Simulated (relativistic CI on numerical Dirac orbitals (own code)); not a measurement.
Am41+: computed level list

Computed by Dirac-Coulomb-Breit CI, orbitals from a KLI potential per configuration, model QED (radiative potential, 1s self-energy scaled to tabulated hydrogen-like ionisation energies), unscaled Slater integrals (own radial code, finite nucleus).

Configurations in the expansion (outside the closed core [Ar] 3d10 4d10): 4s²4p⁶4f⁸, 4s²4p⁶4f⁷5s, 4s²4p⁵4f⁹, 4s4p⁶4f⁹, 4p⁶4f⁹5s. Levels of other configurations are missing.

The lowest level is 4s²4p⁶4f⁸ ⁵G6, with 34 % of that term; Hund's rules for 4s²4p⁶4f⁸ give ⁷F with J = 6, of which the calculation keeps J, while another term leads.

```tsv
No.	Configuration	Term	J	E (eV)	%	Landé g
1	4s²4p⁶4f⁸	⁵G	6	0.0000	34	1.280
2	4s²4p⁶4f⁸	⁵D	4	1.8247	26	1.276
3	4s²4p⁶4f⁸	³P	2	6.4956	25	1.312
4	4s²4p⁶4f⁸	⁷F	5	10.6023	49	1.359
5	4s²4p⁶4f⁸	³P	0	11.9350	33	
6	4s²4p⁶4f⁸	⁷F	6	12.3525	33	1.140
7	4s²4p⁶4f⁸	⁷F	3	12.3718	35	1.338
8	4s²4p⁶4f⁸	⁷F	1	15.0210	38	1.337
9	4s²4p⁶4f⁸	³H	4	15.7853	22	1.104
10	4s²4p⁶4f⁸	³M	10	16.5243	39	1.103
11	4s²4p⁶4f⁸	³I	7	17.1610	26	1.105
12	4s²4p⁶4f⁸	³K	8	18.9059	33	1.099
13	4s²4p⁶4f⁸	⁵H	5	19.1181	18	1.108
14	4s²4p⁶4f⁸	⁵K	9	19.8793	26	1.106
15	4s²4p⁶4f⁸	³F	3	20.4041	19	0.964
16	4s²4p⁶4f⁸	³H	6	20.7877	27	1.074
17	4s²4p⁶4f⁸	³H	5	21.0422	23	1.132
18	4s²4p⁶4f⁸	³F	2	21.7542	38	0.769
19	4s²4p⁶4f⁸	³I	7	22.4282	29	1.084
20	4s²4p⁶4f⁸	⁷F	4	23.2051	40	1.316
21	4s²4p⁶4f⁸	⁷F	2	23.6161	25	1.376
22	4s²4p⁶4f⁸	⁵D	3	24.7229	31	1.336
23	4s²4p⁶4f⁸	³H	6	25.1744	19	1.107
24	4s²4p⁶4f⁸	⁵F	4	25.3373	22	1.286
25	4s²4p⁶4f⁸	³D	2	25.5461	16	1.344
26	4s²4p⁶4f⁸	³H	4	25.8138	33	0.925
27	4s²4p⁶4f⁸	³K	8	26.1993	33	1.095
28	4s²4p⁶4f⁸	³H	5	26.6474	25	1.114
29	4s²4p⁶4f⁸	³H	6	27.4734	23	1.133
30	4s²4p⁶4f⁸	⁷F	0	27.5537	46	
31	4s²4p⁶4f⁸	³P	2	27.9763	43	1.232
32	4s²4p⁶4f⁸	⁵F	1	28.5216	33	0.752
33	4s²4p⁶4f⁸	³G	5	28.9925	27	1.133
34	4s²4p⁶4f⁸	⁵H	7	29.4059	37	1.097
35	4s²4p⁶4f⁸	³I	7	30.2837	28	1.127
36	4s²4p⁶4f⁸	⁵L	10	30.4934	39	1.047
37	4s²4p⁶4f⁸	³P	0	30.5036	41	
38	4s²4p⁶4f⁸	⁵L	9	30.8067	50	1.095
39	4s²4p⁶4f⁸	⁵L	8	30.8185	45	1.105
40	4s²4p⁶4f⁸	⁵H	6	31.1864	33	1.089
41	4s²4p⁶4f⁸	³F	3	31.4218	29	1.107
42	4s²4p⁶4f⁸	⁵I	4	31.8098	26	0.994
43	4s²4p⁶4f⁸	³F	3	31.8286	21	1.093
44	4s²4p⁶4f⁸	⁵G	4	32.9166	19	1.067
45	4s²4p⁶4f⁸	⁵I	5	33.1114	22	1.047
46	4s²4p⁶4f⁸	⁵H	6	33.1558	21	1.049
47	4s²4p⁶4f⁸	³D	1	33.2340	69	0.715
48	4s²4p⁶4f⁸	³O	12	33.2707	68	1.050
49	4s²4p⁶4f⁸	³N	11	33.4509	52	1.044
50	4s²4p⁶4f⁸	³M	8	34.2609	27	1.048
51	4s²4p⁶4f⁸	⁵K	9	34.4297	40	1.059
52	4s²4p⁶4f⁸	⁵H	3	34.4598	41	0.786
53	4s²4p⁶4f⁸	⁵G	6	34.7718	19	1.064
54	4s²4p⁶4f⁸	⁵I	7	35.0894	36	1.077
55	4s²4p⁶4f⁸	⁵G	2	35.3181	28	0.961
56	4s²4p⁶4f⁸	³F	4	35.6548	23	1.106
57	4s²4p⁶4f⁸	⁵G	3	35.6934	24	1.017
58	4s²4p⁶4f⁸	⁵I	5	35.8616	28	1.012
59	4s²4p⁶4f⁸	³F	2	35.8893	33	0.877
60	4s²4p⁶4f⁸	⁵P	1	35.8992	37	1.539
61	4s²4p⁶4f⁸	³G	4	36.1771	33	1.025
62	4s²4p⁶4f⁸	³M	10	36.2392	70	1.067
63	4s²4p⁶4f⁸	³H	5	37.0985	31	1.001
64	4s²4p⁶4f⁸	⁵H	7	37.3677	31	1.120
65	4s²4p⁶4f⁸	³F	3	37.4094	20	1.159
66	4s²4p⁶4f⁸	⁵H	4	37.4291	29	1.069
67	4s²4p⁶4f⁸	⁵F	2	37.6949	26	1.294
68	4s²4p⁶4f⁸	³K	8	37.8013	46	1.044
69	4s²4p⁶4f⁸	³P	1	38.0261	33	1.205
70	4s²4p⁶4f⁸	³H	6	38.0399	19	1.027
```

Energies count from the lowest computed level.

The mean weight of the leading LS term, summed over parents, in these 70 levels is 32 %, and that of the leading jj configuration (from the same eigenvectors) 77 %, so the LS labels are nominal.

At this charge energies of transitions that change n are usually good to better than 1 %, and those within a shell (Δn = 0) to a few per cent.

LS names give the leading component of a level, which can be under half, so a name can repeat, a term be missing and a line seem to break the LS rules.

Time and hardware: the calculation behind this needed 1.7 s of wall time on one thread (processor not recorded).
